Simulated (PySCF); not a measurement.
C4H4Cl2, SMILES ClC(=C)/C=C\Cl.

Geometry: ωB97X-D3(BJ)/def2-SVP. The structure was generated by enumeration; whether it is a known compound was not checked. One conformer was computed; it need not be the lowest.

Two levels are set side by side: TDDFT-PBE/def2-SVPD (PySCF) and TDDFT-CAM-B3LYP/def2-SVPD (PySCF). Vertical, same geometry. The lowest singlet is HOMO−1→LUMO 100 % with PBE and HOMO→LUMO 99 % with the other functional; states are paired by order. Differences are taken from unrounded values.

| quantity | TDDFT-CAM-B3LYP |
|---|---|
| lowest singlet excitation (eV) | 5.35 |
| lowest triplet excitation (TDA) (eV) | 2.99 |
| first bright state (f over 0.05) (eV) | 5.35 |
| its oscillator strength | 0.56 |

Question: What does TDDFT-PBE give, and how far is it from TDDFT-CAM-B3LYP? (Estimate from the structure and the level; the computed values follow.)

Answer: 
| quantity | TDDFT-PBE | TDDFT-PBE minus TDDFT-CAM-B3LYP |
|---|---|---|
| lowest singlet excitation (eV) | 4.62 | -0.73 |
| lowest triplet excitation (TDA) (eV) | 2.92 | -0.08 |
| first bright state (f over 0.05) (eV) | 4.77 | -0.58 |
| its oscillator strength | 0.35 | -0.21 |

Functionals without exact exchange tend to place singlet excitations lower, as here. Differences between two approximate levels are no errors against the true value.

Rough cost on one machine, each run with all the roots and properties that it gave: TDDFT-CAM-B3LYP against TDDFT-PBE about 8 times.
